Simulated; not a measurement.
A geometry optimisation was started from the structure below. CH6F2Si2 (intended: SMILES F[SiH](F)C[SiH3]), every atom displaced at random, sigma 0.10 A.

```xyz
11

F      2.0748     0.2105    -1.3130
Si     1.3727     0.6049     0.1990
F      0.7735     2.2466     0.1260
C      0.0370    -0.5619     0.7431
Si    -1.2718    -0.2485    -0.6833
H      2.3558     0.6235     1.5958
H     -0.5977    -0.0866     1.6306
H      0.3177    -1.3873     0.8046
H     -2.4422    -1.2711    -0.3874
H     -1.9671     0.9529    -0.6829
H     -0.6526    -1.0830    -2.0325
```
Charge 0, spin multiplicity 1.

Calculation: PBE0/def2-TZVP, restricted.

After 9 energy evaluations the energy has fallen by 84.7 kcal/mol and the intended bonds are there. Against the start: Newly counted as bonds: Si2–H6 (1.71 → 1.48 Å). The end point (Cs): minimum.

Final geometry:
```xyz
11

F      2.1248     0.2537    -1.0159
Si     1.4004     0.6737     0.3361
F      0.9175     2.1783     0.1573
C     -0.0506    -0.4164     0.6311
Si    -1.3812    -0.4398    -0.7000
H      2.4165     0.6582     1.4070
H     -0.5133    -0.1149     1.5782
H      0.3179    -1.4394     0.7707
H     -2.4686    -1.3704    -0.2975
H     -1.9543     0.9183    -0.8770
H     -0.8090    -0.9013    -1.9899
```

Bonds are judged by distance (1.2 times the sum of covalent radii, 1.32 for bridging hydrogen, 1.5 where pieces are held stiffly; atoms across a flat four-ring of two O, N, S or halogen bridges, and doubly bridged s-block atoms, are not joined).
